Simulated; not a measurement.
W(CH)(OH)3 (CH₄O₃W). The state is a triplet with charge 0. Geometry PBE0-D4/def2-SVP, that of the neutral singlet; atoms count from 1.

Cartesian coordinates in Å:
```
W 0.1441 0.1669 0.2983
C -0.5340 -0.6184 -1.1053
H -0.9584 -1.1100 -1.9840
O 1.8874 0.7072 -0.2083
H 2.2795 0.5585 -1.0741
O 0.1450 -1.1418 1.6677
H -0.1732 -2.0439 1.5661
O -1.0023 1.6275 0.6730
H -1.7881 1.8542 0.1666
```

In the def2 sets W takes a core potential; there is no spin–orbit coupling. At PBE0-D4/def2-TZVP a singlet of charge 0 lies 3.76 eV below the triplet at the same geometry.

**Question.** Estimate the Mulliken populations from the PBE0/def2-TZVP orbitals of the program.

**Answer.** 
```json
{"atom": "W1", "charge (e)": "1.28", "spin (α − β)": "0.96", "d electrons": "3.79"}
{"atom": "C2", "charge (e)": "-0.51", "spin (α − β)": "0.96", "d electrons": "–"}
{"atom": "H3", "charge (e)": "0.17", "spin (α − β)": "-0.04", "d electrons": "–"}
{"atom": "O4", "charge (e)": "-0.65", "spin (α − β)": "0.02", "d electrons": "–"}
{"atom": "H5", "charge (e)": "0.34", "spin (α − β)": "0.01", "d electrons": "–"}
{"atom": "O6", "charge (e)": "-0.65", "spin (α − β)": "0.02", "d electrons": "–"}
{"atom": "H7", "charge (e)": "0.34", "spin (α − β)": "0.01", "d electrons": "–"}
{"atom": "O8", "charge (e)": "-0.65", "spin (α − β)": "0.01", "d electrons": "–"}
{"atom": "H9", "charge (e)": "0.32", "spin (α − β)": "0.04", "d electrons": "–"}
```
Mulliken values and Mayer orders depend strongly on the basis.

**Question.** Where does the spin sit?

**Answer.** Summed by element: W 0.96, C 0.96, H 0.02, O 0.06, of 2 unpaired in all. Largest on single atoms: W1 0.96, C2 0.96, H9 0.04.

**Question.** And the Mayer bond orders between bonded heavy atoms (over 0.3)?

**Answer.** W1–C2 1.97 (1.75 Å); W1–O4 1.03 (1.89 Å); W1–O6 1.03 (1.89 Å); W1–O8 1.08 (1.89 Å).
